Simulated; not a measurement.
Reaction (redistribution): `[CH3][Ti]12345678([OH])([C@H]9[C@@H]1[C@@H]2[C@@H]3[C@H]94)[C@H]1[C@@H]5[C@@H]6[C@@H]7[C@H]18` + `C[CH2][Al]([OH])[Cl]` → `[OH][Ti]12345678([Cl])([C@H]9[C@@H]1[C@@H]2[C@@H]3[C@H]94)[C@H]1[C@@H]5[C@@H]6[C@@H]7[C@H]18` + `C[CH2][Al]([CH3])[OH]`

Program: an electronic-structure code. Geometries: PBE0-D4/def2-TZVP. ΔE: electronic, gas phase. CCSD(T)/CBS is the MP2 limit (def2-TZVPP, def2-QZVPP) plus CCSD(T) − MP2 in def2-TZVPP, frozen cores. DFT in def2-TZVPP. For Ti outer-core shells are correlated without core-valence functions, which leaves a few kJ/mol of doubt a bond. Scalar relativity is left out up to krypton. One conformer a species, not always the lowest.

```csv
level,ΔE (eV)
B2PLYP,-0.07
PBE-QIDH,-0.03
BLYP,-0.08
MP2/def2-SVP,0.03
```

(1) What does CCSD(T)/CBS give? (Best estimate.)

Largest T1 diagnostic among the species: 0.019.

Results:

(1) The program gave: +0.04 eV. The listed levels differ from it by -0.11, -0.07, -0.12, -0.01 eV.

From r2SCAN to r2SCAN0 (25 % exact exchange), in def2-TZVPP and without D4, ΔE moves by +0.05 eV. Leaving LDA and LC-ωPBE aside and taking each functional with its dispersion term where it has one, the values, not all of them listed here, spread over 0.12 eV, from BLYP-D4 to ωB97M-V. At CCSD(T), def2-SVP lies +0.06 eV from the extrapolated value and def2-TZVPP +0.00 eV.

CCSD(T)/CBS has its own doubt, a few kJ/mol and more with outer-core shells, so smaller differences from it don't rank the levels.

Wall times of runs on species here (11 to 27 atoms): BLYP-D4/def2-TZVPP single point (4 runs), 1.6 to 2.3 s each on 4 to 11 threads, plus one NVIDIA H100 GPU for 2 of the runs; PBE0-D4/def2-TZVP vibrational analysis (2 runs), 2.3 to 2.5 min each on 4 threads. They ran on AMD EPYC 7R13 or Arm Neoverse V2 (where recorded). Some hosts were shared, so the times are rough. The program was a development build.
